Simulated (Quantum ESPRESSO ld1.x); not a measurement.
All-electron atom: Po+ in [Hg] 6p3. Method: non-relativistic Kohn-Sham, revPBE, spin-unpolarised, spherical densities, point nucleus; relativity is left out, which matters for an element this heavy; computed with ld1.x of Quantum ESPRESSO 7.5.

Unscreened Slater integrals over Kohn-Sham orbitals (hartree).

| integral | value |
|---|---|
| F0(6p,6p) | 0.33578 |
| F2(6p,6p) | 0.18282 |
| F0(6p,6s) | 0.36212 |
| G1(6p,6s) | 0.24205 |
| F0(6p,5d) | 0.41686 |
| F2(6p,5d) | 0.12198 |
| G1(6p,5d) | 0.037402 |
| G3(6p,5d) | 0.034233 |
| F0(6p,5p) | 0.42441 |
| F2(6p,5p) | 0.10015 |
| G0(6p,5p) | 0.016422 |
| G2(6p,5p) | 0.022377 |
| F0(6p,5s) | 0.42667 |
| G1(6p,5s) | 0.023053 |
| F0(6s,6s) | 0.39788 |
| F0(6s,5d) | 0.48193 |
| G2(6s,5d) | 0.063172 |
| F0(6s,5p) | 0.49348 |
| G1(6s,5p) | 0.031694 |
| F0(6s,5s) | 0.49682 |
| G0(6s,5s) | 0.021264 |
| F0(5d,5d) | 0.78166 |
| F2(5d,5d) | 0.41232 |
| F4(5d,5d) | 0.27749 |
| F0(5d,5p) | 0.84746 |
| F2(5d,5p) | 0.44228 |
| G1(5d,5p) | 0.55523 |
| G3(5d,5p) | 0.34765 |
| F0(5d,5s) | 0.86746 |
| G2(5d,5s) | 0.41812 |
| F0(5p,5p) | 0.93549 |
| F2(5p,5p) | 0.50651 |
| F0(5p,5s) | 0.96364 |
| G1(5p,5s) | 0.66949 |
| F0(5s,5s) | 0.99506 |

Derived for the open shells (J is the average intra-shell exchange parameter used in DFT+U). 6p: J = F2/5 = 0.03656 hartree.

Timing: the run behind this took 0.68 s (wall time) on one thread (processor not recorded).
